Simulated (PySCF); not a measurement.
A PySCF script (with the pyscf-properties extension) for the NMR shieldings of `C[C@@H]1C[O+](C)[B@H-]1CBr`, C5H12BBrO, on a GFN2-xTB geometry:

```python
import basis_set_exchange as bse
import numpy as np
from pyscf import gto, dft
from pyscf.prop import nmr

atoms = """
C     2.143041   -1.186523   -0.174965
C     1.034105   -0.404502    0.512562
C    -0.291882   -1.158652    0.635027
O    -1.137391   -0.051869    0.273024
C    -2.265267   -0.323679   -0.533000
B     0.209269    0.744574   -0.310825
C     0.201306    2.232981    0.298413
Br   -1.329657    3.275490   -0.363574
H     3.021967   -0.556633   -0.283258
H     1.832236   -1.505351   -1.167196
H     2.421940   -2.068115    0.401702
H     1.384996   -0.090620    1.497461
H    -0.575012   -1.538975    1.621971
H    -0.370990   -1.963223   -0.101975
H    -2.975276   -0.935874    0.028613
H    -1.984417   -0.839694   -1.456276
H    -2.723055    0.633514   -0.780387
H     0.213196    0.670933   -1.491551
H     0.107101    2.268446    1.382636
H     1.078643    2.808450    0.008563
"""
names = dict.fromkeys(["C", "O", "B", "Br", "H"], "pcSseg-1")
basis = {el: gto.basis.parse(bse.get_basis(n, elements=[el], fmt="nwchem")) for el, n in names.items()}
mol = gto.M(atom=atoms, basis=basis, charge=0, verbose=0)
mf = dft.RKS(mol, xc="PBE0")
mf.grids.level = 2
mf.grids.alignment = dft.numint.BLKSIZE   # the property module wants whole blocks of grid points
mf.conv_tol = 1e-9
mf.kernel()

calc = nmr.RKS(mf)   # GIAO
C = mf.mo_coeff
Co = C[:, mf.mo_occ > 0]
resp = mf.gen_response(singlet=True, hermi=2)
def vind(x):   # induced exchange potential for any number of trial vectors
    d = np.einsum("pi,xij,qj->xpq", C, 2 * x.reshape(-1, C.shape[1], Co.shape[1]), Co, optimize=True)
    return np.einsum("xpq,pi,qj->xij", resp(d - d.transpose(0, 2, 1)), C, Co, optimize=True).ravel()
mo1, _ = nmr.rhf.solve_mo1(calc, with_cphf=vind)
sigma = calc.kernel(mo1)
for i, s in enumerate(sigma):   # ppm
    print("%2d %-2s %9.2f" % (i, mol.atom_pure_symbol(i), np.trace(s) / 3))
```

Q: What does it print?

A: 
```
 0 C     167.03
 1 C     163.18
 2 C      97.75
 3 O     319.80
 4 C     120.48
 5 B      84.60
 6 C     147.72
 7 Br   2509.70
 8 H      30.54
 9 H      30.74
10 H      30.65
11 H      30.42
12 H      26.75
13 H      27.94
14 H      28.28
15 H      28.45
16 H      27.03
17 H      28.08
18 H      28.80
19 H      28.80
```

These numbers come from an equivalent density-fitted implementation of the same equations, which agrees with the script to about 0.01 ppm for H and up to a few tenths of a ppm for heavy atoms, so last digits may differ.

Relativistic effects, spin–orbit coupling among them, are left out; they matter for Br and for the light atoms bonded to it.

Size and cost of the density-fitted run: 220 basis functions, 90 s wall time on 1 thread of an Arm Neoverse N1, shared host; peak memory 1.1 GiB.
